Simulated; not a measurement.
# Molecular dynamics of Al$_{27}$HC

Input file:

```yaml
accuracy: low
crystal:
  lattice:
    - [8.591347, 0.0, 0.0]
    - [4.295674, 7.440325, 0.0]
    - [0.0, 0.0, 18.676537]
  atoms:
    - { symbol: Al, position: [0.1111111, 0.1111111, 0.0535431] }
    - { symbol: Al, position: [0.4444444, 0.1111111, 0.0535431] }
    - { symbol: Al, position: [0.7777778, 0.1111111, 0.0535431] }
    - { symbol: Al, position: [0.1111111, 0.4444444, 0.0535431] }
    - { symbol: Al, position: [0.4444444, 0.4444444, 0.0535431] }
    - { symbol: Al, position: [0.7777778, 0.4444444, 0.0535431] }
    - { symbol: Al, position: [0.1111111, 0.7777778, 0.0535431] }
    - { symbol: Al, position: [0.4444444, 0.7777778, 0.0535431] }
    - { symbol: Al, position: [0.7777778, 0.7777778, 0.0535431] }
    - { symbol: Al, position: [-0.1111111, 0.2222222, 0.1787413] }
    - { symbol: Al, position: [0.2222222, 0.2222222, 0.1787413] }
    - { symbol: Al, position: [0.5555556, 0.2222222, 0.1787413] }
    - { symbol: Al, position: [-0.1111111, 0.5555556, 0.1787413] }
    - { symbol: Al, position: [0.2222222, 0.5555556, 0.1787413] }
    - { symbol: Al, position: [0.5555556, 0.5555556, 0.1787413] }
    - { symbol: Al, position: [-0.1111111, 0.8888889, 0.1787413] }
    - { symbol: Al, position: [0.2222222, 0.8888889, 0.1787413] }
    - { symbol: Al, position: [0.5555556, 0.8888889, 0.1787413] }
    - { symbol: Al, position: [0.0, 0.0, 0.3039395] }
    - { symbol: Al, position: [0.3333333, 0.0, 0.3039395] }
    - { symbol: Al, position: [0.6666667, 0.0, 0.3039395] }
    - { symbol: Al, position: [0.0, 0.3333333, 0.3039395] }
    - { symbol: Al, position: [0.3333333, 0.3333333, 0.3039395] }
    - { symbol: Al, position: [0.6666667, 0.3333333, 0.3039395] }
    - { symbol: Al, position: [0.0, 0.6666667, 0.3039395] }
    - { symbol: Al, position: [0.3333333, 0.6666667, 0.3039395] }
    - { symbol: Al, position: [0.6666667, 0.6666667, 0.3039395] }
    - { symbol: C, position: [0.6795259, 0.4894031, 0.4961557] }
    - { symbol: H, position: [0.6777236, 0.4959109, 0.5550531] }
basis:
  ecutwfc: 420.0
kpoints:
  mp_grid: { grid: [2, 2, 1] }
hamiltonian:
  xc: pbe
scf:
  occupations: { method: fermi_dirac, width: 0.05 }
  lower_state_search: "off"
md:
  timestep: 0.5
  n_steps: 280
  ensemble: nve
  initial_velocities: zero
  seed: 237583
  initial_site_velocities:
    - { site: 27, velocity: [0.011778, 0.0, -0.032358] }
    - { site: 28, velocity: [0.011778, 0.0, -0.032358] }
  constraints: [{ sites: [0, 1, 2, 3, 4, 5, 6, 7, 8] }]
```

Run as:

```bash
$ dft run input.yaml --threads 2 --pin off --max-ram 5120MiB --backend cpu --events-out ev --progress --plain --runs-dir out
```

It starts from an unrelaxed structure (largest force component 1.37 eV/Å).

Output, in part (step lines):

```
md step     0: t =     0.00 fs  T =   309.4 K  F+E_penalty+E_count = -14766.81450396 eV  E_kin = 0.799988 eV  conserved = -14766.01451561 eV  (19 SCF iters)
md step     1: t =     0.50 fs  T =   312.8 K  F+E_penalty+E_count = -14766.82309378 eV  E_kin = 0.808556 eV  conserved = -14766.01453795 eV  (9 SCF iters)
md step     2: t =     1.00 fs  T =   316.9 K  F+E_penalty+E_count = -14766.83391865 eV  E_kin = 0.819321 eV  conserved = -14766.01459764 eV  (10 SCF iters)
md step     3: t =     1.50 fs  T =   321.6 K  F+E_penalty+E_count = -14766.84603878 eV  E_kin = 0.831366 eV  conserved = -14766.01467265 eV  (10 SCF iters)
md step     4: t =     2.00 fs  T =   326.3 K  F+E_penalty+E_count = -14766.85826053 eV  E_kin = 0.843522 eV  conserved = -14766.01473864 eV  (9 SCF iters)
md step     5: t =     2.50 fs  T =   330.6 K  F+E_penalty+E_count = -14766.86952816 eV  E_kin = 0.854752 eV  conserved = -14766.01477638 eV  (5 SCF iters)
md step     6: t =     3.00 fs  T =   334.4 K  F+E_penalty+E_count = -14766.87922077 eV  E_kin = 0.864443 eV  conserved = -14766.01477730 eV  (5 SCF iters)
md step     7: t =     3.50 fs  T =   337.5 K  F+E_penalty+E_count = -14766.88727362 eV  E_kin = 0.872527 eV  conserved = -14766.01474654 eV  (5 SCF iters)
[... lines left out ...]
```

The steps, from the saved trajectory:

| time (fs) | T (K) | potential energy less start (eV) | conserved less start (meV/atom) |
| --- | --- | --- | --- |
| 0.0 | 309 | 0.000 | 0.00 |
| 4.5 | 343 | -0.086 | 0.00 |
| 9.0 | 389 | -0.206 | -0.01 |
| 13.5 | 448 | -0.359 | 0.00 |
| 18.0 | 538 | -0.592 | 0.00 |
| 22.5 | 683 | -0.967 | 0.00 |
| 27.0 | 907 | -1.544 | 0.00 |
| 31.5 | 1273 | -2.490 | 0.02 |
| 36.0 | 1879 | -4.058 | 0.00 |
| 40.5 | 2496 | -5.656 | -0.10 |
| 45.0 | 2372 | -5.333 | -0.02 |
| 49.5 | 2303 | -5.156 | -0.08 |
| 54.0 | 2082 | -4.584 | -0.04 |
| 58.5 | 1857 | -3.999 | 0.02 |
| 63.0 | 2085 | -4.593 | -0.07 |
| 67.5 | 1944 | -4.227 | -0.03 |
| 72.0 | 1505 | -3.092 | -0.02 |
| 76.5 | 995 | -1.772 | -0.02 |
| 81.0 | 583 | -0.708 | 0.01 |
| 85.5 | 480 | -0.442 | 0.01 |
| 90.0 | 696 | -1.001 | -0.01 |
| 94.5 | 1064 | -1.950 | -0.02 |
| 99.0 | 1400 | -2.819 | -0.02 |
| 103.5 | 1550 | -3.209 | -0.03 |
| 108.0 | 1547 | -3.201 | -0.03 |
| 112.5 | 1371 | -2.745 | -0.02 |
| 117.0 | 1081 | -1.996 | -0.01 |
| 121.5 | 879 | -1.472 | -0.02 |
| 126.0 | 835 | -1.359 | 0.01 |
| 130.5 | 1050 | -1.916 | -0.03 |
| 135.0 | 1208 | -2.324 | -0.03 |
| 139.5 | 1226 | -2.369 | -0.02 |

The run went to its last step. The conserved energy stayed within 0.11 meV per atom of its start (net change -0.022 meV per atom), so the integration is sound. A run of 0.14 ps of so small a system gives no equilibrium averages. Limits of this set-up: coarse k mesh, thin slab, slab without dipole correction, low accuracy level.

Mean squared displacements from the first frame to the last: Al 0.05 Å², C 24.59 Å², H 33.66 Å².

Last frame:

```xyz
29
Lattice="8.5913 0.0000 0.0000 4.2957 7.4403 0.0000 0.0000 0.0000 18.6765" Properties=species:S:1:pos:R:3
Al 1.432 0.827 1.000
Al 4.296 0.827 1.000
Al 7.160 0.827 1.000
Al 2.864 3.307 1.000
Al 5.728 3.307 1.000
Al 8.591 3.307 1.000
Al 4.296 5.787 1.000
Al 7.160 5.787 1.000
Al 10.023 5.787 1.000
Al 0.006 1.692 3.423
Al 2.845 1.667 3.253
Al 5.695 1.596 3.261
Al 1.560 4.176 3.224
Al 4.298 4.220 3.248
Al 6.979 4.352 2.991
Al 2.927 6.630 3.280
Al 5.688 6.638 3.309
Al 8.633 6.694 3.153
Al 0.051 0.077 5.718
Al 2.779 -0.372 5.700
Al 5.915 -0.227 5.590
Al 1.645 2.373 5.922
Al 4.452 2.871 5.551
Al 7.328 2.245 6.160
Al 2.774 4.882 5.664
Al 5.614 5.039 5.773
Al 8.859 4.998 5.641
C 7.935 3.388 4.314
H 8.996 3.387 4.667
```

Run time: 26 min on 2 threads of Arm Neoverse V2, on a shared host, peak memory 1.8 GiB.
